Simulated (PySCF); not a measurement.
C2H6ClNSi (SMILES CN(C)[Si]Cl), singlet, at a GFN2-xTB geometry.

PySCF was given this input:
```python
from pyscf import gto, scf, dft, solvent

mol = gto.Mole()
mol.atom = '''
    Si   -0.10632292    0.41757472    0.99625326
    Cl    0.66312284    1.84483608   -0.31853729
    N    -0.30074199   -0.95430960   -0.01139315
    C    -0.82399739   -2.17336699    0.55352251
    C    -0.00847250   -1.09680105   -1.41790795
    H    -1.74895564   -2.46685637    0.04626094
    H    -0.10340803   -2.99015093    0.44121473
    H    -1.03221133   -2.03015682    1.61077796
    H     0.73207013   -1.88838667   -1.57499530
    H    -0.91553547   -1.36443765   -1.97044304
    H     0.38348623   -0.16709564   -1.81916240
'''
mol.basis = '6-31g'
mol.verbose = 4
mol.build()

mf = dft.RKS(mol)
mf.xc = 'pbe0'
mf = mf.PCM()
mf.with_solvent.method = 'IEF-PCM'
mf.with_solvent.eps = 19.264
mf.kernel()
```

**Question.** What does this run give for the nuclear repulsion energy, HOMO energy, Mulliken (on the basis functions themselves) charges in atom order, dipole moment?

**Answer.** 
- nuclear repulsion energy = 277.0940 Eh
- HOMO energy = -7.02 eV
- Mulliken (on the basis functions themselves) charges in atom order = Si1 0.63, Cl2 -0.43, N3 -0.78, C4 -0.31, C5 -0.32, H6 0.20, H7 0.20, H8 0.20, H9 0.20, H10 0.20, H11 0.20
- dipole moment = 5.15 D

**Question.** Roughly what does it cost on one core?

**Answer.** about 23 core-seconds (a rough figure).
